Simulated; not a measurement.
Two members of one family (GaH3 adduct), computed with an electronic-structure code in the gas phase. The two geometries come from different levels. Binding counts from free atoms in the multiplicity of their measured ground term, without zero-point energy. The structures are stationary points that may keep the symmetry of their start.

First: Ga(CNMe)H3 (singlet, charge 0, r2SCAN-D4/def2-SVP geometry).

```xyz
10

Ga   -1.073   -0.981    1.957
C    -0.155   -0.142    0.273
N     0.362    0.330   -0.661
C     0.983    0.899   -1.792
H     0.248    1.007   -2.603
H     1.804    0.249   -2.130
H     1.387    1.889   -1.536
H     0.162   -1.006    2.933
H    -1.540   -2.354    1.343
H    -2.179    0.109    2.216
```

```
                 level  HOMO (eV)  LUMO (eV)  gap (eV)  binding per atom (eV)
       PBE-D4/def2-SVP      -6.11      -1.75      4.36                   3.61
      PBE-D4/def2-TZVP      -6.19      -1.82      4.37                   3.58
     BLYP-D4/def2-TZVP      -6.09      -1.70      4.38                   3.51
        B3LYP-D4/6-31G      -7.13      -0.87      6.26                   3.45
CAM-B3LYP-D4/def2-TZVP      -8.75       0.33      9.08                   3.53
```

Second: Ga(NH2Me)H3 (singlet, charge 0, PBE-D4/def2-SVP geometry).

```xyz
11

Ga   -1.151   -0.988   -0.759
N    -0.161    0.355    0.610
C     1.233    0.670    0.249
H    -0.211   -0.073    1.545
H    -0.730    1.211    0.660
H     1.720    1.364    0.966
H     1.814   -0.270    0.202
H     1.250    1.124   -0.761
H    -0.161   -2.228   -0.618
H    -1.041   -0.096   -2.073
H    -2.561   -1.069   -0.022
```

Estimate the same table for the second.


```
                 level  HOMO (eV)  LUMO (eV)  gap (eV)  binding per atom (eV)
       PBE-D4/def2-SVP      -6.12      -0.49      5.63                   3.20
      PBE-D4/def2-TZVP      -6.21      -0.87      5.34                   3.18
     BLYP-D4/def2-TZVP      -6.12      -0.86      5.26                   3.15
        B3LYP-D4/6-31G      -7.13      -0.02      7.11                   3.15
CAM-B3LYP-D4/def2-TZVP      -8.85       0.76      9.61                   3.19
```

Timing: 15 timed runs behind this (inputs of 10 to 11 atoms) took 0.7 to 10 s of wall time each (median 1.4 s), on 4 threads of Arm Neoverse V1 or Arm Neoverse V2. Among them: PBE-D4/def2-SVP single point (2 runs, 10 to 11 atoms), 0.7 to 0.85 s each; B3LYP-D4/6-31G single point (2 runs, 10 to 11 atoms), 0.75 to 0.86 s each; PBE-D4/def2-TZVP single point (3 runs, 10 to 11 atoms), 1.3 to 6 s each; CAM-B3LYP-D4/def2-TZVP single point (2 runs, 10 to 11 atoms), 1.9 to 2 s each; PBE-D4/def2-SVP relaxation (11 atoms), 6 s; r2SCAN-D4/def2-SVP relaxation (10 atoms), 10 s. Each time covers all that its run computed. The hosts were shared, and the program was a development build.
